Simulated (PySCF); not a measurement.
Input for PySCF:
```python
from pyscf import gto, scf, dft

mol = gto.M(
    atom='''
O     0.851809    0.788827    0.420931
C     0.516099   -0.173020   -0.103227
O    -0.998995   -0.451134   -0.171286
H     0.998297   -1.033837   -0.565574
H    -1.558831    0.301028    0.137339
H    -1.358567   -0.930619   -0.949564
''',
    basis='aug-cc-pvdz',
    charge=1,
    spin=0,
    verbose=3,
)

mf = dft.RKS(mol)
mf.xc = 'blyp'
mf = mf.density_fit(auxbasis='def2-universal-jkfit')
mf.kernel()
```

Question: What does this run give for the nuclear repulsion energy, total energy, number of basis functions, HOMO-LUMO gap?

Answer: 
| Quantity | Value |
|---|---|
| nuclear repulsion energy | 75.6030 Eh |
| total energy | -190.0160 Eh |
| number of basis functions | 96 |
| HOMO-LUMO gap | 6.04 eV |
